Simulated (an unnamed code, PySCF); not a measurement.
Two conformers of C2H5BO (SMILES C=CBO), B3LYP-D3(BJ)/def2-TZVP minima.
Conformer 1 (charge 0, multiplicity 1):
```xyz
9

C      1.61704    -0.07311    -0.01827
C      0.38375    -0.41675    -0.39930
B     -0.86813     0.24696     0.21480
O     -2.09899    -0.14551    -0.21323
H      1.77672     0.68771     0.73890
H      2.50975    -0.52618    -0.43591
H      0.27163    -1.18467    -1.16187
H     -0.76702     1.09615     1.05673
H     -2.82476     0.31540     0.21816
```
Conformer 2 (charge 0, multiplicity 1):
```xyz
9

C     -1.55312    -0.04802     0.23380
C     -0.27874    -0.39534     0.43141
B      0.89223     0.50448    -0.03923
O      2.19915     0.18051     0.14621
H     -1.80532     0.88124    -0.26588
H     -2.38772    -0.66196     0.55476
H     -0.08583    -1.34115     0.93930
H      0.68326     1.54088    -0.59562
H      2.33608    -0.66064     0.59682
```

No zero-point or thermal terms.

Frozen-core correlation. CBS: X⁻³ extrapolation of the correlation energy, Hartree–Fock from the larger set.

The values were computed with the unnamed code; PySCF for the dispersion terms. Each number belongs to the level named beside it.

Q: Estimate the electronic energy of conformer 2 less that of conformer 1 that BLYP-D4/def2-TZVPP returns for this input.

A: 0.8 kcal/mol
